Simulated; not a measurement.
Values are calculated unless marked as measured or tabulated.
Mg2+, 10 electrons, occupied as 1s1.5 2s2 2p6 3p0.5 (fractional occupations, a model configuration).

Level of theory: scalar-relativistic Kohn-Sham, revPBE, spin-polarised, spherical densities, point nucleus; open shells are filled with parallel spins first (a radial shooting solver on a logarithmic mesh with Libxc functionals).

Energy parts (eV):
part                      energy
total                  -4783.855
kinetic                 4788.537
electron-nucleus      -11354.000
Hartree                 2176.334
exchange-correlation    -394.726

Orbitals (lengths in bohr, moments of r in powers of bohr):
orbital,occ.,eigenvalue (eV),<1/r>,<r^2>
1s up,1,-1349.282,11.78,0.02224
1s down,0.5,-1329.768,11.73,0.02251
2s up,1,-112.2316,2.191,0.5353
2s down,1,-111.3655,2.184,0.5395
2p up,3,-79.4410,2.092,0.5171
2p down,3,-78.6870,2.077,0.5226
3s up,0,-21.6784,0.5653,6.530
3p up,0.5,-16.1335,0.4816,8.799
3d up,0,-9.4868,0.3223,15.85

The highest occupied level is 3p up at -16.134 eV. The configuration is held as typed, so some empty levels lie below it. Summed over all electrons, <r^2> = 8.627 bohr^2, which gives a Langevin (diamagnetic) susceptibility term of -6.83 x 10^-6 cm^3/mol. The density falls to 0.001 e/bohr^3 at r = 3.33 bohr. Spin moment in Bohr magnetons: 1.

The run behind this took 0.13 s of wall time on one thread (processor not recorded).
